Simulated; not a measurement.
Program: an electronic-structure code.

Input file:

```yaml
crystal:
  periodic: [false, false, false]
  atoms:
    - { symbol: O, position_ang: [-0.35918, 0.58147, 2.177274] }
    - { symbol: C, position_ang: [-0.237942, 0.271208, 1.028722] }
    - { symbol: C, position_ang: [0.583275, 0.685866, -0.162938] }
    - { symbol: Si, position_ang: [-0.448121, -0.903846, -0.460545] }
    - { symbol: H, position_ang: [1.675579, 0.733304, -0.039031] }
    - { symbol: H, position_ang: [0.189548, 1.578341, -0.676324] }
    - { symbol: H, position_ang: [-1.558144, -0.787747, -1.440825] }
    - { symbol: H, position_ang: [0.247086, -2.215796, -0.482133] }
basis:
  gaussian: { orbitals: def2-SVP }
hamiltonian:
  xc: b3lyp
  dispersion: d4
neb:
  order_check: false
  images: 5
  f_tol: 0.5
  max_iterations: 8
  final_atoms:
    - { symbol: O, position_ang: [0.16628671, 1.42069452, 2.36859881] }
    - { symbol: C, position_ang: [0.11840336, 1.17057043, 1.23356233] }
    - { symbol: C, position_ang: [0.06193016, 0.8472059, -0.04282864] }
    - { symbol: Si, position_ang: [-0.06135661, -0.92690212, -0.60236943] }
    - { symbol: H, position_ang: [-0.0841663, -1.79797191, 0.60640283] }
    - { symbol: H, position_ang: [0.09184868, 1.67263372, -0.76198563] }
    - { symbol: H, position_ang: [-1.30426936, -1.14727049, -1.39819145] }
    - { symbol: H, position_ang: [1.10342436, -1.29616005, -1.45898881] }
  initial_path: idpp
  relax_end_points: true
```

Run as:

```bash
$ dft run input.yaml --threads 1 --pin off --max-ram 2048MiB --backend cpu --events-out ev --progress --plain --runs-dir out
```

Problem. Does this input run?

Solution. The program refused the input.

```
Error: invalid value for `basis.gaussian`: such a run doesn't read neb.relax_end_points; remove what it names
```

The B3LYP-D4/def2-SVP path search behind this (8 atoms in its input) lasted 0.01 s of wall time on one thread of Intel Xeon 6975P-C (Granite Rapids). The host was shared, and the program was a development build.
